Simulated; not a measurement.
Reaction (ligand exchange at the Si–N bond): `CN[SiH2]F` + `OBS` → `F[SiH2]OBS` + CH₃NH₂

Gas-phase electronic energies from the program, PBE0-D4/def2-TZVP geometries. CBS: MP2 limit from def2 TZ/QZ plus the TZ coupled-cluster correction, frozen cores. One conformer a species, not always the lowest.

| species | MP2/def2-TZVPP energy (Eh) |
| --- | --- |
| `CN[SiH2]F` | -485.13413 |
| `OBS` | -499.47985 |
| `F[SiH2]OBS` | -888.96558 |
| CH₃NH₂ | -95.66064 |

(1) Work out ΔE.

Largest T1 diagnostic among the species: 0.013.

Results:

(1) ΔE = (-888.96558) + (-95.66064) − (-485.13413) − (-499.47985) = -0.01224 Eh = -32.1 kJ/mol. CCSD(T)/CBS gives -33.8 kJ/mol.

From PBE to PBE0 (25 % exact exchange), in def2-TZVPP and without D4, ΔE moves by −3.3 kJ/mol. In def2-TZVPP, CCSD(T) changes the Hartree–Fock value by +11.8 kJ/mol (the triples alone add +1.5 kJ/mol) and MP2 changes it by +13.0 kJ/mol.

Wall times of runs on species here: PBE0-D4/def2-TZVP vibrational analysis (3 runs), 20 s to 3.2 min each. They ran on 2 threads of AMD EPYC 7R13 (where recorded). Some shared hosts; development build.
